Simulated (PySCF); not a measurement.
Where the electron goes

Compound: C5H7N3.
Structure used (PBE0-D3(BJ)/def2-SVP), in Å, numbered top down from 1:
```
atom  x, y, z in Å
C1     1.7065   -1.1122    0.2619
N2     2.6783   -0.8056   -0.5912
N3     2.1381    0.1195   -1.3442
N4     0.8958    0.4550   -1.0729
C5     0.5774   -0.3186   -0.0353
C6    -0.7398   -0.2740    0.6226
C7    -1.4156    1.0546    0.8554
C8    -1.9587    0.1172   -0.1703
H9     1.8452   -1.8657    1.0340
H10    2.6500    0.5535   -2.1027
H11   -0.8720   -1.0353    1.3956
H12   -1.9653    1.1882    1.7908
H13   -0.8803    1.9399    0.5024
H14   -2.8946   -0.4081    0.0371
H15   -1.7873    0.3643   -1.2211
```

Theory: TDDFT wB97X-D/def2-SVPD, vertical, gas phase, core orbitals frozen in the response in PySCF 2.14.0, density-fitted response routines.

Frontier orbitals with the atoms that hold most of them (Löwdin shares over 4%, at most four atoms; ? is withheld):

| orbital | ε (eV) | atoms |
| --- | --- | --- |
| LUMO+2 | 3.03 | H10 38%, N3 15%, C1 8%, C7 6% |
| LUMO+1 | 2.58 | H11 16%, C1 13%, C6 13%, C7 11% |
| LUMO | 1.60 | ? |
| HOMO | -8.97 | N3 18%, C5 18%, C1 14%, C6 14% |
| HOMO-1 | -10.20 | ? |
| HOMO-2 | -10.49 | N2 28%, C8 19%, C7 18%, C6 8% |
| HOMO-3 | -10.62 | N4 42%, N2 16%, C8 10%, C7 8% |

Give the leading atoms of the HOMO-1.

N2 (bonded to C and N) 30%; N4 (bonded to C and N) 26%; C1 (bonded to C, N and H) 21%; N3 (bonded to 2 N and H) 13%. By element: nitrogen 69%, carbon 21% or more.

Give the leading atoms of the LUMO.

N2 (bonded to C and N) 25%; N4 (bonded to C and N) 24%; N3 (bonded to 2 N and H) 20%; C5 (bonded to 2 C and N) 11%. By element: nitrogen 70%, carbon 11% or more.

How does S1 compare with the orbital gap of 10.57 eV?

S1 is at 6.30 eV (f = 0.128), 4.28 eV below the gap, made of HOMO→LUMO (93%). 

One configuration dominates each of S1 and S5. Which, and how do the shares of the two leading atoms of either orbital change from the occupied to the empty one?

- S1 (6.30 eV, f 0.128), HOMO→LUMO (93%): N3 18% → 20%, C5 18% → 11%, N2 at most 14% → 25%, N4 at most 14% → 24%
- S5 (7.57 eV, f 0.0076), HOMO→LUMO+1 (86%): N3 18% → at most 11%, C5 18% → at most 11%, H11 at most 14% → 16%, C1 14% → 13%

One conformer stands for the species.

Timing: the TDDFT wB97X-D/def2-SVPD run behind this (15 atoms in its input) needed 1.9 min of wall time on one thread of Arm Neoverse V2, with a peak memory of 0.94 GiB. The host was shared with other jobs, which can slow a run.
